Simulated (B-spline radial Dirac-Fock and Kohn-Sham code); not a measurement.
# Elastic scattering of 66.6 keV electrons by atomic polonium

The computed values come from a radial atomic solver: relativistic (Dirac) partial waves in the static field of the Dirac-Fock atom with Furness-McCarthy exchange, without polarisation or absorption potentials.

The run's input, task.json:

```json
{"items": [{
  "Z": 84,
  "q": 0,
  "cfg": [[1, 0, 2], [2, 0, 2], [2, 1, 6], [3, 0, 2], [3, 1, 6], [3, 2, 10], [4, 0, 2], [4, 1, 6], [4, 2, 10], [4, 3, 14], [5, 0, 2], [5, 1, 6], [5, 2, 10], [6, 0, 2], [6, 1, 4]],
  "A": 209,
  "rrms": 5.5628,
  "do": "elastic",
  "energies": [[66600.0, 0]],
  "theta": [5, 10, 15, 20, 25, 30, 35, 40, 45, 50, 55, 60, 65, 70, 75, 80, 85, 90, 95, 100, 105, 110, 115, 120, 125, 130, 135, 140, 145, 150, 155, 160, 165, 170, 175]
}]}
```

Command: `python xray2_run.py task.json out`

```tsv
θ (°)	dσ/dΩ (a₀²/sr)	Sherman function
5	4.47	0.000
10	0.507	0.000
15	0.136	0.001
20	0.0507	0.005
25	0.0234	0.014
30	0.0125	0.026
35	0.00746	0.037
40	0.00479	0.046
45	0.00328	0.047
50	0.00236	0.040
55	0.00178	0.023
60	0.00139	-0.003
65	0.00111	-0.038
70	0.000917	-0.079
75	0.000771	-0.124
80	0.000660	-0.172
85	0.000574	-0.219
90	0.000506	-0.265
95	0.000452	-0.306
100	0.000408	-0.342
105	0.000372	-0.372
110	0.000343	-0.393
115	0.000319	-0.407
120	0.000299	-0.412
125	0.000283	-0.409
130	0.000270	-0.397
135	0.000258	-0.379
140	0.000249	-0.353
145	0.000242	-0.322
150	0.000236	-0.285
155	0.000231	-0.244
160	0.000227	-0.199
165	0.000224	-0.152
170	0.000222	-0.102
175	0.000221	-0.052
```

The total elastic cross section is 1.13 a₀², the first transport cross section 0.0107 a₀² and the second, weighted with (3/2) sin²θ, 0.0224 a₀². The mean deflection is ⟨1 − cos θ⟩ = 0.00943, and 0.18 % of the collisions scatter beyond 90°.
